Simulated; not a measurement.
Species: InCl$_{2}$ (charge +1, singlet). 
Structure (B3LYP-D3(BJ)/def2-TZVP minimum search):
```xyz
3

In     0.0000     0.0000     0.0000
Cl     0.0000     0.0000     2.2242
Cl     0.0000     0.0000    -2.2242
```
Charge +1, spin multiplicity 1.

Wanted: vertical triplet-singlet gap (E(triplet) - E(singlet); each state is the SCF solution reached for its spin), in kcal/mol. Frozen core in correlated methods unless marked; unrestricted references for open shells; no spin-orbit coupling. Frozen are the shells of the preceding noble gas and the d and f shells that filled before the atom's block. Past Kr the def2 sets carry scalar-relativistic core potentials. Basis-set limits of correlation are two-point, X^-3; Hartree-Fock from the larger set. The bracket is a focal-point correction in the basis named.

```json
[
 {"level": "HF/def2-SVPD", "program": "unnamed code", "vertical triplet-singlet gap (kcal/mol)": "97.4"},
 {"level": "HF/def2-TZVPPD", "program": "unnamed code", "vertical triplet-singlet gap (kcal/mol)": "96.6"},
 {"level": "HF/def2-QZVPPD", "program": "unnamed code", "vertical triplet-singlet gap (kcal/mol)": "96.8"},
 {"level": "SVWN5/def2-TZVPD", "program": "unnamed code", "vertical triplet-singlet gap (kcal/mol)": "81.5"}
]
```

**Question.** Predict the RI-MP2/CBS(def2-TZVPPD,def2-QZVPPD)+[CCSD(T)-MP2]/def2-TZVPPD result.

**Answer.** 113.5 kcal/mol, so SVWN5/def2-TZVPD differs from it by -32.0 kcal/mol.
